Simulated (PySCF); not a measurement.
Gas-phase reaction: InHCl2 + InF3 + NH3 → 2 InH2Cl + NF3

Computed with PySCF and rigid-rotor harmonic-oscillator thermochemistry at 1 bar. † marks an energy on the PBE0/def2-TZVP geometry and frequencies; other levels use their own. MP2 and CCSD(T) freeze the core. All species are closed-shell singlets. In: scalar-relativistic def2 core potential, no spin-orbit coupling. InHCl2, InH2Cl: computed as isolated molecules; such fragments, hydroxides, amides, oligomers or adducts are transient or little studied in the gas. MP2 isn't extrapolated to the basis-set limit. CCSD(T) isn't extrapolated to the basis-set limit.

```
level                ΔH°(298 K), kJ
-------------------  --------------
CCSD(T)/def2-SVP†               796
CCSD(T)/def2-TZVPP†             810
HF/def2-TZVP†                   855
M06-2X/def2-TZVP†               829
MP2/def2-TZVPP†                   ?
PBE/def2-SVP                    685
PBE/def2-TZVP†                    ?
r2SCAN/def2-TZVP†                 ?
ωB97M-V/def2-TZVP†                ?
```

Problem. What belongs in the gaps?

Solution. 
- MP2/def2-TZVPP†, ΔH°(298 K), kJ: 863
- PBE/def2-TZVP†, ΔH°(298 K), kJ: 737
- r2SCAN/def2-TZVP†, ΔH°(298 K), kJ: 772
- ωB97M-V/def2-TZVP†, ΔH°(298 K), kJ: 783
